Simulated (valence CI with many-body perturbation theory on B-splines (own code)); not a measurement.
# Ac LVIII in brief

Computed by configuration interaction combined with many-body perturbation theory (CI+MBPT): four valence electrons over a frozen Dirac-Fock core [Ar] 3d10, radial functions for each j: 11 s, 11 p, 10 d, 8 f, 5 g, 2 h, with the one-electron correlation potential Σ1, the two-electron term Σ2, the three-electron term Σ3, Breit, model QED; selected CI, second order for the rest, scaled by the run's own slope (own B-spline code, finite nucleus).

No measured spectrum was set against this ion. As an estimate, large intervals hold to a few tenths of a per cent, small ones and those within an open d or f shell to about a per cent. Among the levels kept, up to 450 cm⁻¹ of a level comes from second order outside the variational space, and about a tenth of that is noise between levels of different J, which matters for small intervals.

Levels are named by their leading jj configuration (3d3/2^4 stands for four electrons in 3d with j = 3/2), which in mixed levels can hold well under half, so a name can repeat and another be missing.

Rates and lifetimes use the calculated energies. Strong lines usually hold to 10 to 20 %, long lifetimes can be off by a factor of two.

Question: What is the ground level?

Answer: (4s^2 4p1/2^2) J=0, composition 68 % 4s2 4p2 3P + 31 % 4s2 4p2 1S.

Question: What is the ionisation energy?

Answer: 3813.2 eV; NIST lists 3811 ± 6 eV (theoretical).

Question: Where does the other parity begin?

Answer: At (4s 4p1/2^2 4p3/2) J=2, 28.801 Ry.

Question: Name the longest-lived excited levels whose lifetime is computed, and their main decay.

Answer: (4s^2 4p1/2 4p3/2) J=2 at 19.089 Ry lives 131 ns, mostly by E2 to (4s^2 4p1/2^2) J=0; (4s^2 4p1/2 4p3/2) J=1 at 18.683 Ry lives 9.91 ns, mostly by M1 to (4s^2 4p1/2^2) J=0; (4s^2 4p3/2 4d5/2) J=4 at 57.091 Ry lives 6.13 ns, mostly by M1 to (4s^2 4p1/2 4d5/2) J=3.

Question: How well does LS coupling describe the low levels?

Answer: Among the lowest 20 levels the leading LS term, summed over configurations, holds 59 % on average. For single configurations the figures are 58 % in LS and 97 % in jj coupling. Terms mix most in the J = 2 level at 44.501 Ry, where the leading one holds 30 %.

Run time: the run behind this needed 2.3 min of wall time on one thread of Arm Neoverse V2. The host was shared with other jobs.
